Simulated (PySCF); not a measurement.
A PySCF script (with the pyscf-properties extension) for the NMR shieldings of SMILES F/C=C(\F)[C@@H]1[SiH2]C[C@@H]1S, C5H8F2SSi, on a GFN2-xTB geometry:

```python
import basis_set_exchange as bse
import numpy as np
from pyscf import gto, dft
from pyscf.prop import nmr

atoms = """
F     3.274917   -0.135530   -1.073153
C     1.971496   -0.168780   -0.749304
C     1.432226    0.671501    0.126036
F     2.223022    1.581219    0.746055
C     0.030237    0.709774    0.593958
Si   -0.487745   -0.853210    1.627582
C    -1.415971   -1.064157   -0.029878
C    -1.091944    0.384821   -0.416511
S    -0.717794    0.576184   -2.200382
H     1.422768   -0.922452   -1.286505
H    -0.118488    1.682363    1.064961
H    -1.327627   -0.515721    2.773551
H     0.591976   -1.784409    1.921080
H    -2.479143   -1.290567   -0.036006
H    -0.931933   -1.768190   -0.705085
H    -1.946169    1.033793   -0.219120
H    -0.436827    1.875389   -2.147191
"""
names = dict.fromkeys(["F", "C", "Si", "S", "H"], "pcSseg-1")
basis = {el: gto.basis.parse(bse.get_basis(n, elements=[el], fmt="nwchem")) for el, n in names.items()}
mol = gto.M(atom=atoms, basis=basis, charge=0, verbose=0)
mf = dft.RKS(mol, xc="PBE0")
mf.grids.level = 2
mf.grids.alignment = dft.numint.BLKSIZE   # the property module wants whole blocks of grid points
mf.conv_tol = 1e-9
mf.kernel()

calc = nmr.RKS(mf)   # GIAO
C = mf.mo_coeff
Co = C[:, mf.mo_occ > 0]
resp = mf.gen_response(singlet=True, hermi=2)
def vind(x):   # induced exchange potential for any number of trial vectors
    d = np.einsum("pi,xij,qj->xpq", C, 2 * x.reshape(-1, C.shape[1], Co.shape[1]), Co, optimize=True)
    return np.einsum("xpq,pi,qj->xij", resp(d - d.transpose(0, 2, 1)), C, Co, optimize=True).ravel()
mo1, _ = nmr.rhf.solve_mo1(calc, with_cphf=vind)
sigma = calc.kernel(mo1)
for i, s in enumerate(sigma):   # ppm
    print("%2d %-2s %9.2f" % (i, mol.atom_pure_symbol(i), np.trace(s) / 3))
```

Q: Give the expected output.

A: 
```
 0 F     341.70
 1 C      38.39
 2 C      29.13
 3 F     307.74
 4 C     151.56
 5 Si    376.37
 6 C     168.90
 7 C     146.70
 8 S     567.83
 9 H      24.87
10 H      29.23
11 H      26.59
12 H      27.19
13 H      29.81
14 H      30.39
15 H      27.29
16 H      30.19
```

These numbers come from an equivalent density-fitted implementation of the same equations, which agrees with the script to about 0.01 ppm for H and up to a few tenths of a ppm for heavy atoms, so last digits may differ.

Q: Turn these shieldings into chemical shifts. Shifts are taken against calculated references (same method and geometry level): CFCl3 for ¹⁹F (σ = 170.95 ppm); ¹³C (σ = 186.93 ppm), ²⁹Si (σ = 349.16 ppm), ¹H (σ = 31.72 ppm) vs TMS; ³³S (σ = 503.73 ppm) against CS2.

A: Averaging equivalent atoms: F 3: -136.8; F 0: -170.8; C 2: 157.8; C 1: 148.5; C 7: 40.2; C 4: 35.4; C 6: 18.0; Si 5: -27.2; S 8: -64; H 9: 6.84; H 11: 5.13; H 12: 4.52; H 15: 4.43; H 10: 2.49; H 13: 1.90; H 16: 1.52; H 14: 1.33 ppm. Unscaled 19F shifts against computed CFCl3 carry errors that often reach 10 to 50 ppm.

Size and cost of the density-fitted run: 207 basis functions, 73 s wall time on 1 thread of an Arm Neoverse N1, shared host; peak memory 0.91 GiB.
